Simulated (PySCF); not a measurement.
The aim was a calculation of CH₃Cl, charge +1, doublet, geometry from GFN2-xTB (a state made from the parent by changing its charge; the spin is typed, not shown lowest) with CASSCF(3,5)/cc-pVDZ (PySCF).

PySCF was given this input:
```python
from pyscf import gto, scf, mcscf
import numpy

mol = gto.Mole()
mol.atom = '''
    C    -0.00131604    0.04523262   -1.08238306
    Cl    0.00077875   -0.02676598    0.64048998
    H    -0.03211593    1.09416315   -1.42147319
    H     0.90873300   -0.42897516   -1.48626886
    H    -0.88195964   -0.48156210   -1.48628921
'''
mol.basis = 'cc-pvdz'
mol.charge = 1
mol.spin = 1
mol.verbose = 4
mol.build()

mf = scf.ROHF(mol)
mf.kernel()
mc = mcscf.CASSCF(mf, 5, 3)
mc.fix_spin_(ss=0.75)
mc.max_cycle_macro = 1
mc.kernel()
occ = numpy.linalg.eigvalsh(mc.fcisolver.make_rdm1(mc.ci, mc.ncas, mc.nelecas))[::-1]
ss = mc.fcisolver.spin_square(mc.ci, mc.ncas, mc.nelecas)[0]
print('natural occupations', occ.round(4), ' <S^2>', round(ss, 4))
```

The log (banner, timings and long lists left out):

```
CAS (2e+1e, 5o), ncore = 11, nvir = 31
max_cycle_macro = 1
max_cycle_micro = 4
conv_tol = 1e-07
conv_tol_grad = None
orbital rotation max_stepsize = 0.02
orbital rotation threshold for CI restart = 0.01
augmented hessian ah_max_cycle = 30
augmented hessian ah_conv_tol = 1e-12
augmented hessian ah_linear dependence = 1e-14
augmented hessian ah_level shift = 1e-08
augmented hessian ah_start_tol = 2.5
augmented hessian ah_start_cycle = 3
augmented hessian ah_grad_trust_region = 3
kf_trust_region = 3
kf_interval = 4
ci_response_space = 4
ci_grad_trust_region = 3
with_dep4 0
natorb = False
canonicalization = True
sorting_mo_energy = False
ao2mo_level = 2
internal_rotation = False
******** <class 'pyscf.fci.addons.SpinPenaltyFCISolver'> ********
max. cycles = 50
conv_tol = 1e-08
davidson only = True
linear dependence = 1e-12
level shift = 0.001
max iter space = 12
nroots = 1
pspace_size = 400
spin = None
CASCI E = -498.729427543882  S^2 = 0.7500000
Set conv_tol_grad to 0.000316228
macro iter   1 ( 12 JK    3 micro), CASSCF E = -498.730016405701  dE = -5.88861820e-04  S^2 = 0.7500000
               |grad[o]|=0.00162  |grad[c]|=0.00465  |ddm|=0.0207  |maxRot[o]|=0.0932
1-step CASSCF not converged,   1 macro ( 12 JK   3 micro) steps
CASSCF canonicalization
Density matrix diagonal elements [1.99763462e+00 9.99996154e-01 1.89582066e-03 4.40412474e-04
 3.29889995e-05]
CASSCF energy = -498.730016405701
CASCI E = -498.730016405701  E(CI) = -3.58535869183152  S^2 = 0.7500000
natural occupations [1.9976 1.     0.0023 0.     0.    ]  <S^2> 0.75
```

Problem. Why isn't this the intended calculation, and what should change?

Solution. max_cycle_macro is too small. The run doesn't converge: `1-step CASSCF not converged,   1 macro ( 12 JK   3 micro) steps`. Mend: leave the default.
```diff
 mc.fix_spin_(ss=0.75)
-mc.max_cycle_macro = 1
 mc.kernel()
```
The mended run converges to -498.75259 Eh.
